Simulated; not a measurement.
Values are calculated unless marked as measured or tabulated.
Task: Code: a radial shooting solver on a logarithmic mesh with Libxc functionals. Model: scalar-relativistic Kohn-Sham, r2SCAN, spin-polarised, spherical densities, finite nucleus; open shells are filled with parallel spins first (spin-orbit coupling, left out, can overturn this in heavy ions); meta-GGA in the generalised Kohn-Sham scheme; Fermi nuclear charge, rms radius of each element as measured or else 0.836 A^(1/3) + 0.57 fm. Each species is in its NIST ground configuration. Rank Ru, Hs, Os, Fe by mean radius of the outermost orbital (bohr), largest first.

Result: Ru 3.25, Fe 3.16, Os 3.16, Hs 2.92.

Timing: 8 timed runs behind this took 0.21 to 0.45 s of wall time each (median 0.32 s), on one thread (processor not recorded).
